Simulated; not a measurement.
Consider the redistribution: `O[SiH2]O[SiH2][SiH3]` + `ClC1=CO[SiH2]1` → `O[SiH2]O[SiH2]Cl` + `[SiH3]C1=CO[SiH2]1`.

Gas-phase electronic energies from the program, PBE0-D4/def2-TZVP geometries. CCSD(T)/CBS adds triple-zeta CCSD(T) − MP2 to the extrapolated MP2 energy (def2 sets, frozen cores). DFT in def2-TZVPP. B3LYP here is the variant with VWN-RPA as its local correlation; programs differ in this. One conformer a species, not always the lowest.

```csv
level,ΔE (kcal/mol)
B3LYP-D4,-48.6
PBE0,-46.8
B3LYP,-48.2
SCS-MP2/def2-QZVPP,-53.0
```

(1) What does CCSD(T)/CBS give? (Best estimate.)

Largest T1 diagnostic among the species: 0.014.

Answers

(1) The calculation gave: -50.9 kcal/mol. The listed levels differ from it by 2.3, 4.1, 2.7, -2.1 kcal/mol.

In def2-TZVPP, CCSD(T) changes the Hartree–Fock value by +4.6 kcal/mol (the triples alone add +0.6 kcal/mol) and MP2 changes it by +1.3 kcal/mol. From PBE to PBE0 (25 % exact exchange), in def2-TZVPP and without D4, ΔE moves by −2.9 kcal/mol.

CCSD(T)/CBS has its own doubt, a few kJ/mol and more with outer-core shells, so smaller differences from it don't rank the levels.

Wall-clock times of runs on species here (8 to 13 atoms): PBE0-D4/def2-TZVPP single point (4 runs), 2.9 to 5.5 s each; PBE0-D4/def2-TZVP vibrational analysis (2 runs), 2.3 to 3.1 min each. They ran on 2 to 4 threads of Arm Neoverse V1 or Intel Xeon Platinum 8581C (where recorded). Some hosts were shared with other jobs. The program was a development build.
